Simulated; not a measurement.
The same ligand exchange along the group B, Al, Ga.

Computed with an electronic-structure code on PBE0-D4/def2-TZVP structures; ΔE is electronic, products minus reactants. CCSD(T)/CBS adds triple-zeta CCSD(T) − MP2 to the extrapolated MP2 energy (def2 sets, frozen cores). This one scheme is used for every species. Functionals use def2-TZVPP. For Ga outer-core shells are correlated without core-valence functions, which leaves a few kJ/mol of doubt a bond. Scalar relativity is left out up to krypton. One conformer a species, not always the lowest.

```tsv
reaction	B2PLYP (eV)	B97M-V (eV)	MP2/CBS(def2) (eV)	CCSD(T)/CBS(def2) (eV)
`CBC=O` + H–F → `O=CBF` + CH₄	-1.47	-1.42	-1.34	-1.37
`[CH3][AlH][CH]=O` + H–F → `O=[CH][AlH][F]` + CH₄	-2.11	-2.10	-2.03	-2.00
`[CH3][GaH][CH]=O` + H–F → `O=[CH][GaH][F]` + CH₄	-1.28	-1.34	-1.07	-1.08
```

Largest T1 diagnostic: 0.016, for `O=[CH][GaH][F]`.

Wall times of runs on species here: PBE0-D4/def2-TZVP vibrational analysis (8 runs), 1.2 s to 5.1 min each. They ran on 2 threads of various AMD EPYC, Arm Neoverse and Intel Xeon processors (where recorded). Some shared hosts; development build.
